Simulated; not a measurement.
Isolated molecules relaxed with PBE0-D4/def2-TZVP; ΔE leaves out vibrations. CCSD(T)/CBS adds triple-zeta CCSD(T) − MP2 to the extrapolated MP2 energy (def2 sets, frozen cores). This one scheme is used for every species. DFT in def2-TZVPP. HSE06 is defined as in plane-wave codes. Each species was taken in one conformer, which may not be the lowest.

Reaction (cleavage of the B–Si bond): `CB[SiH2][SiH2][AlH2]` + PH₃ → `CBP` + `[AlH2][SiH2][SiH3]`

`CB[SiH2][SiH2][AlH2]`:

Cartesian coordinates in Å:
```
C -0.374 1.559 -0.770
B 1.106 1.274 -0.358
Si 1.443 0.033 1.177
Si 0.291 -1.891 0.465
Al -1.840 -1.016 -0.375
H -1.142 1.273 -0.033
H -0.558 1.034 -1.721
H -0.555 2.612 -1.015
H 1.970 1.723 -1.056
H 2.856 -0.204 1.578
H 0.678 0.532 2.361
H 0.140 -2.836 1.610
H 1.094 -2.575 -0.589
H -2.928 -0.482 0.654
H -2.182 -1.035 -1.927
```

PH₃:

Z-matrix (Å, degrees):
```
P
H 1 1.420
H 1 1.420 2 93.1
H 1 1.420 2 93.1 3 93.3
```

`CBP`:

Cartesian coordinates in Å:
```
C 0.995 0.673 -0.445
B -0.145 0.258 0.532
P -0.906 -1.458 0.561
H 1.865 1.052 0.103
H 0.635 1.531 -1.029
H 1.323 -0.096 -1.145
H -0.490 1.010 1.400
H -2.266 -1.192 0.835
H -1.011 -1.778 -0.812
```

`[AlH2][SiH2][SiH3]`:

Z-matrix (Å, degrees):
```
Si
Si 1 2.343
Al 1 2.447 2 109.6
H 1 1.492 2 107.4 3 -122.1
H 1 1.492 2 107.5 3 122.2
H 2 1.489 1 109.9 3 59.6
H 2 1.488 1 112.0 3 -179.7
H 2 1.489 1 109.9 3 -59.0
H 3 1.588 1 120.3 2 88.9
H 3 1.588 1 120.3 2 -88.4
```

```json
{"level": "ωB97X-V", "ΔE (kJ/mol)": "-37.4", "difference from CCSD(T)/CBS": "-0.3"}
{"level": "ωB97M-V", "ΔE (kJ/mol)": "-34.4", "difference from CCSD(T)/CBS": "2.7"}
{"level": "PBE", "ΔE (kJ/mol)": "-40.9", "difference from CCSD(T)/CBS": "-3.8"}
{"level": "revPBE", "ΔE (kJ/mol)": "-47.8", "difference from CCSD(T)/CBS": "-10.7"}
{"level": "r2SCAN", "ΔE (kJ/mol)": "-40.3", "difference from CCSD(T)/CBS": "-3.2"}
{"level": "r2SCANh", "ΔE (kJ/mol)": "-40.5", "difference from CCSD(T)/CBS": "-3.4"}
{"level": "HSE06", "ΔE (kJ/mol)": "-41.5", "difference from CCSD(T)/CBS": "-4.4"}
{"level": "CAM-B3LYP", "ΔE (kJ/mol)": "-48.1", "difference from CCSD(T)/CBS": "-11.0"}
{"level": "HF/def2-TZVPP", "ΔE (kJ/mol)": "-58.8", "difference from CCSD(T)/CBS": "-21.7"}
{"level": "SCS-MP2/def2-TZVPP", "ΔE (kJ/mol)": "-42.8", "difference from CCSD(T)/CBS": "-5.7"}
{"level": "CCSD(T)/CBS", "ΔE (kJ/mol)": "-37.1", "difference from CCSD(T)/CBS": "0"}
```

Largest T1 diagnostic among the species: 0.015.

In def2-TZVPP, CCSD(T) changes the Hartree–Fock value by +21.8 kJ/mol (the triples alone add +2.6 kJ/mol) and MP2 changes it by +18.3 kJ/mol. Leaving LDA and LC-ωPBE aside and taking each functional with its dispersion term where it has one, the values, not all of them listed here, spread over 14.6 kJ/mol, from B2PLYP to revPBE-D4. LDA lies +12.3 kJ/mol from PBE without D4.

CCSD(T)/CBS has its own doubt, a few kJ/mol and more with outer-core shells, so smaller differences from it don't rank the levels.

Wall times of runs on species here (4 to 15 atoms): revPBE-D4/def2-TZVPP single point (4 runs), 0.55 to 3.5 s each; PBE0-D4/def2-TZVPP single point (4 runs), 0.65 to 6 s each; B97M-V/def2-TZVPP single point (4 runs), 2.4 to 16 s each; wB97X-V/def2-TZVPP single point (4 runs), 2 to 14 s each; PBE0-D4/def2-TZVP relaxation (4 runs), 2.5 s to 1.9 min each; PBE0-D4/def2-TZVP vibrational analysis (4 runs), 8.5 s to 5.3 min each. They ran on 2 to 4 threads of various Arm Neoverse and Intel Xeon processors (where recorded). Some hosts were shared, and the program was a development build.
